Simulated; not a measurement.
Reaction (substitution at a C–C bond): `FC(Cl)C=S` + `[OH][AlH2]` → `[AlH2][O]C=S` + `FCCl`

Gas-phase electronic energies from the program, PBE0-D4/def2-TZVP geometries. CCSD(T)/CBS adds triple-zeta CCSD(T) − MP2 to the extrapolated MP2 energy (def2 sets, frozen cores). This one scheme is used for every species. Functionals use def2-TZVPP. HSE06 is defined as in plane-wave codes. One conformer a species, not always the lowest.

Is it downhill or uphill in electronic energy at CCSD(T)/CBS, and by how much? (An estimate is asked.)

The calculation gave: Uphill: ΔE = +9.4 kJ/mol.

What do these levels give: HSE06-D4, PBE, r2SCAN, LC-ωPBE, RPA@PBE/def2-TZVPP, MP2/def2-SVP? (Best estimate.)

Computed: HSE06-D4 -4.7, PBE -6.6, r2SCAN -5.1, LC-ωPBE -2.7, RPA@PBE/def2-TZVPP 3.8, MP2/def2-SVP 3.6 kJ/mol.

What do rigid-rotor, harmonic-oscillator terms from PBE0-D4/def2-TZVP frequencies (298.15 K, 1 bar) make of the CCSD(T)/CBS value? (Best estimate.)

Computed: ΔZPE = +2.8 kJ/mol, ΔH = +12.5 kJ/mol, ΔS = 13 J/(mol·K), ΔG = +8.7 kJ/mol.

Largest T1 diagnostic among the species: 0.018.

The D4 term adds +3.4 kJ/mol with B3LYP and +1.8 kJ/mol with PBE0; it sums over pairs of atoms, weighted by their polarisabilities, and B3LYP, whose exchange is more repulsive, gets the larger term. At CCSD(T), def2-SVP lies −8.5 kJ/mol from the extrapolated value and def2-TZVPP −1.9 kJ/mol. Leaving LDA and LC-ωPBE aside and taking each functional with its dispersion term where it has one, the values, not all of them listed here, spread over 7.6 kJ/mol, from BHLYP-D4 to ωB97M-V. LDA lies +3.9 kJ/mol from PBE without D4.

B3LYP here is the variant with VWN-RPA as its local correlation; programs differ in this.

Wall times of runs on species here (5 to 7 atoms): CCSD(T)/def2-SVP single point (4 runs), 0.35 to 5 s each; BHLYP-D4/def2-TZVPP single point (4 runs), 0.6 to 4.6 s each; wB97M-V/def2-TZVPP single point (4 runs), 2.4 to 18 s each; PBE0-D4/def2-TZVP vibrational analysis (4 runs), 9.5 s to 2.5 min each. They ran on 2 to 4 threads of various AMD EPYC and Arm Neoverse processors (where recorded). Some hosts were shared, so the times are rough. The program was a development build.
